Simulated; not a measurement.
All-electron atom: the iridium ion Ir+ in [Xe] 4f14 5d7 6s1 (the NIST ground configuration).

Calculated with a radial shooting solver on a logarithmic mesh with Libxc functionals: Dirac Kohn-Sham, BLYP, spin-unpolarised, spherical densities, finite nucleus; open shells fill j = l - 1/2 first; Fermi nuclear charge, rms radius 5.4032 fm.

Energy parts (eV):
part                       energy
total                  -485865.87
kinetic                 553382.96
electron-nucleus      -1218514.17
Hartree                 188779.74
exchange-correlation     -9514.40

Orbitals (lengths in bohr, moments of r in powers of bohr; r(max) is where P^2 peaks):
orbital  occ.  eigenvalue (eV)   r(max)      <r>       <r^4>  small-component weight
1s1/2       2        -75998.37  0.01082  0.01744   4.814e-07                8.50e-02
2s1/2       2        -13292.15  0.06251  0.07297  0.00007086                1.94e-02
2p1/2       2        -12737.40  0.04620  0.06017  0.00004231                1.95e-02
2p3/2       4        -11109.43  0.05335  0.06848  0.00006391                1.74e-02
3s1/2       2        -3114.498   0.1759   0.1899    0.002593                6.44e-03
3p1/2       2        -2865.041   0.1644   0.1801    0.002270                6.39e-03
3p3/2       4        -2508.613   0.1790   0.1954    0.003079                5.79e-03
3d3/2       4        -2090.511   0.1397   0.1705    0.002061                5.68e-03
3d5/2       6        -2013.475   0.1437   0.1751    0.002260                5.52e-03
4s1/2       2        -670.2847   0.3977   0.4233     0.05939                2.16e-03
4p1/2       2        -564.8877   0.3964   0.4266     0.06397                2.07e-03
4p3/2       4        -480.5457   0.4268   0.4604     0.08641                1.84e-03
4d3/2       4        -307.4205   0.4210   0.4719      0.1064                1.64e-03
4d5/2       6        -291.7658   0.4305   0.4832      0.1167                1.58e-03
5s1/2       2        -105.6610   0.8915   0.9789       1.693                5.20e-04
5p1/2       2         -72.5428   0.9469    1.065       2.502                4.39e-04
4f5/2       6         -71.5817   0.3925   0.5316      0.2578                1.19e-03
4f7/2       8         -68.4623   0.3972   0.5393      0.2745                1.17e-03
5p3/2       4         -58.9440    1.028    1.165       3.621                3.72e-04
5d3/2       4         -15.8090    1.278    1.643       19.37                1.91e-04
5d5/2       3         -14.5536    1.319    1.710       23.08                1.77e-04
6s1/2       1         -13.5216    2.335    2.720       108.2                6.81e-05
6p1/2       0          -7.9774    2.869    3.427       287.1                4.09e-05
6p3/2       0          -6.9935    3.178    3.765       412.4                3.39e-05

The highest occupied level is 6s1/2 at -13.522 eV. Summed over all electrons, <r^2> = 52.60 bohr^2, which gives a Langevin (diamagnetic) susceptibility term of -41.7 x 10^-6 cm^3/mol. The density falls to 0.001 e/bohr^3 at r = 4.11 bohr. For comparison, the ionisation energy in NIST's Atomic Spectra Database is 17.0 eV (semi-empirical). In exact Kohn-Sham theory the highest level is minus the ionisation energy, but local and semilocal functionals leave it too shallow, through self-interaction and a potential that decays too fast; potentials with the right tail come closer. The electron density at the nucleus is 1.821e+06 e/bohr^3.

Beside tabulated values, note that spin-unpolarised runs miss the spin-polarisation part of the exchange energy of open shells.

Cost: the calculation behind this needed 0.26 s on one thread of Arm Neoverse N1. The host was shared with other jobs.
